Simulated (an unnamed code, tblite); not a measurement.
Forces on trans-Co(NH3)2(tfac)2 (C₁₀H₁₄CoF₆N₂O₄) at its r2SCAN-D4/def2-SVP geometry. Total charge 0; quartet.

The xTB rows come from tblite. Single mean-field runs in def2-TZVP are fitted with def2-universal-jkfit.

GFN1-xTB (tblite), largest force 1.30 eV/Å:

```xyz
37
positions Å, forces eV/Å
C    -1.212   -1.050   -2.498    0.073    0.347    0.673
C    -2.241   -0.925   -3.596   -0.308    0.080   -0.281
C    -0.202   -2.046   -2.618   -0.028   -0.174    0.237
C     0.695   -2.361   -1.588   -0.312    0.537    0.307
C     1.647   -3.548   -1.786    0.345   -0.249   -0.023
C     1.213    1.051    2.499   -0.072   -0.346   -0.677
C     2.242    0.931    3.597    0.312   -0.069    0.282
C     0.200    2.044    2.618    0.032    0.177   -0.238
C    -0.696    2.358    1.587    0.316   -0.536   -0.307
C    -1.650    3.544    1.784   -0.348    0.245    0.021
Co    0.002   -0.002    0.001    0.001   -0.001    0.001
F     2.922   -3.139   -1.689   -0.186   -0.145   -0.079
F     1.509   -4.153   -2.979    0.016    0.091    0.192
F     1.443   -4.474   -0.837    0.050    0.108   -0.234
F    -1.512    4.152    2.975   -0.015   -0.089   -0.186
F    -2.924    3.131    1.690    0.185    0.145    0.078
F    -1.450    4.467    0.832   -0.048   -0.105    0.232
N    -1.354   -0.909    1.410   -0.809   -0.556    0.823
N     1.355    0.908   -1.409    0.807    0.558   -0.817
O    -1.338   -0.270   -1.515   -0.016   -0.853   -0.978
O     0.840   -1.799   -0.467   -0.308   -0.495   -0.856
O     1.341    0.270    1.517    0.012    0.852    0.978
O    -0.838    1.796    0.466    0.304    0.493    0.855
H    -1.367   -0.429    2.313    0.079   -0.182   -0.485
H    -1.109   -1.884    1.590   -0.024    0.452   -0.163
H    -2.309   -0.893    1.048    0.475    0.040    0.055
H     2.308    0.907   -1.042   -0.473   -0.047   -0.057
H     1.099    1.879   -1.596    0.029   -0.448    0.165
H     1.379    0.422   -2.308   -0.083    0.183    0.479
H    -2.368    0.136   -3.858    0.107   -0.334    0.073
H    -3.215   -1.273   -3.214    0.378    0.072   -0.063
H    -1.986   -1.508   -4.492   -0.023    0.194    0.287
H    -0.186   -2.663   -3.516   -0.006    0.169    0.247
H     2.389   -0.131    3.846   -0.112    0.332   -0.068
H     1.977    1.498    4.499    0.025   -0.194   -0.289
H     3.210    1.302    3.220   -0.379   -0.084    0.061
H     0.183    2.662    3.516    0.005   -0.171   -0.245
```

GFN2-xTB (tblite), largest force 1.08 eV/Å:

```
C 0.185 0.211 0.516
C -0.250 0.046 -0.346
C -0.018 -0.339 0.173
C -0.567 0.575 -0.139
C -0.103 0.229 -0.099
C -0.185 -0.211 -0.519
C 0.253 -0.036 0.347
C 0.022 0.343 -0.174
C 0.570 -0.573 0.140
C 0.101 -0.233 0.098
Co 0.000 -0.001 0.001
F 0.023 -0.230 -0.081
F 0.183 -0.113 0.151
F 0.128 -0.059 -0.170
F -0.183 0.114 -0.146
F -0.024 0.230 0.081
F -0.127 0.062 0.168
N -0.676 -0.466 0.701
N 0.675 0.466 -0.696
O -0.036 -0.748 -0.719
O -0.188 -0.454 -0.408
O 0.033 0.748 0.720
O 0.185 0.451 0.406
H 0.038 -0.098 -0.250
H 0.016 0.211 -0.087
H 0.224 0.041 0.008
H -0.222 -0.045 -0.008
H -0.014 -0.208 0.086
H -0.040 0.098 0.245
H 0.074 -0.391 0.078
H 0.405 0.099 -0.119
H -0.039 0.229 0.360
H -0.030 0.261 0.350
H -0.080 0.390 -0.073
H 0.042 -0.227 -0.362
H -0.404 -0.111 0.117
H 0.028 -0.262 -0.349
```

PBE-D4/def2-TZVP (unnamed code), largest force 0.70 eV/Å:

```
C 0.173 -0.367 -0.351
C -0.107 0.051 -0.050
C -0.047 0.019 0.028
C -0.214 0.005 -0.425
C -0.290 0.328 -0.013
C -0.175 0.366 0.349
C 0.111 -0.047 0.051
C 0.050 -0.016 -0.030
C 0.217 -0.003 0.425
C 0.289 -0.331 0.011
Co -0.002 0.001 0.001
F 0.670 0.193 0.035
F -0.051 -0.301 -0.555
F -0.098 -0.498 0.475
F 0.052 0.306 0.559
F -0.671 -0.196 -0.034
F 0.097 0.499 -0.478
N -0.146 -0.124 0.127
N 0.146 0.122 -0.122
O -0.148 0.285 0.326
O 0.030 0.143 0.417
O 0.148 -0.285 -0.325
O -0.032 -0.147 -0.418
H 0.041 0.065 0.021
H 0.052 -0.051 -0.020
H -0.040 0.023 -0.060
H 0.042 -0.023 0.061
H -0.053 0.053 0.018
H -0.041 -0.066 -0.025
H 0.011 -0.050 -0.018
H 0.039 -0.001 -0.029
H 0.001 0.027 0.044
H -0.019 0.066 0.087
H -0.012 0.050 0.019
H -0.001 -0.028 -0.045
H -0.039 -0.002 0.030
H 0.017 -0.067 -0.086
```

Wall-clock times with 37 atoms in the input: PBE-D4/def2-TZVP single point in the unnamed code, 11 s on one NVIDIA H100 GPU, with 2 threads of AMD EPYC 7R13. Each time covers all that its run computed. The hosts and some GPUs were shared, and the unnamed code was a development build.
